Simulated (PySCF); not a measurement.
## 19F shieldings along a series

GIAO PBE0/pcSseg-1 on GFN2-xTB geometries (PySCF, gas phase, non-relativistic):

```tsv
SMILES	IAO charge (e) of F	σ(F) (ppm)
C[SiH2][SiH2]/C(=C/F)[SiH2]N	-0.281	228.8
CN[SiH2]/C(=C\F)[SiH2][SiH2]C	-0.279	227.2
C[SiH2][SiH2]/C(=C\F)[SiH2]C#N	-0.267	212.4
CO[SiH2]/C(=C\F)[SiH2][SiH2]C	-0.279	224.6
C[SiH2][SiH2]/C(=C/F)[SiH2]C	-0.275	217.6
```

Task: Fit σ(F) as a line in the IAO charge of F. How well does it hold?

Result: σ = -105.6 − 1186.5 x, with x in e; correlation -0.96, rms deviation 1.8 ppm, largest 3.1 ppm at `C[SiH2][SiH2]/C(=C/F)[SiH2]C`. A charge says how many electrons sit at the atom, not how easily they circulate, so such a line holds only within like compounds.

Task: A further member, `C[SiH2][SiH2]/C([SiH3])=C\F`, has x = -0.276. What does the line predict, and what does the calculation give?

Result: The line gives 221.9 ppm; the calculation 216.1 ppm, a difference of -5.8 ppm, outside the usual scatter of the fit.

Cost: 6 timed runs behind this (PBE0/pcSseg-1 NMR shielding; inputs of 18 to 23 atoms) needed 28 to 76 s of wall time each (median 56 s), on one thread of Arm Neoverse V1 or Intel Xeon 6975P-C. The hosts were shared, so the times are rough.
